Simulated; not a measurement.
Trial structure: Zn2F2, start arrangement: one intended bridge.

```xyz
4

Zn    -0.1512     0.0000    -1.9143
Zn    -0.1512     0.0000     0.5257
F     -1.0462     0.0000     2.0830
F      1.3485     0.0000    -0.6943
```
Charge 0, spin multiplicity 1.

### Question
Does this structure survive relaxation with PBE-D3(BJ)/def2-TZVP, restricted as run, and what comes out?

### Answer
After 11 energy evaluations the energy has fallen by 9.53 kcal/mol and the atoms rearrange to a network that is planar, 3 bonds (2 F with 1 neighbour, 1 Zn with 1 neighbour, 1 Zn with 3 neighbours). Against the start: No longer counted as bonds: Zn1–F4 (1.93 → 3.43 Å). The end point (C2v): minimum.

Final geometry:
```xyz
4

Zn    -0.9852     0.0001    -1.9128
Zn     0.2619     0.0000     0.5079
F     -1.2017    -0.0001     1.5040
F      1.9249     0.0000    -0.0990
```

Another start of this set ends 13.5 kcal/mol lower at this level (a linear chain F–Zn–Zn–F; D∞h). Bonds are judged by distance (1.2 times the sum of covalent radii, 1.32 for bridging hydrogen, 1.5 where pieces are held stiffly; atoms across a flat four-ring of two O, N, S or halogen bridges, and doubly bridged s-block atoms, are not joined).
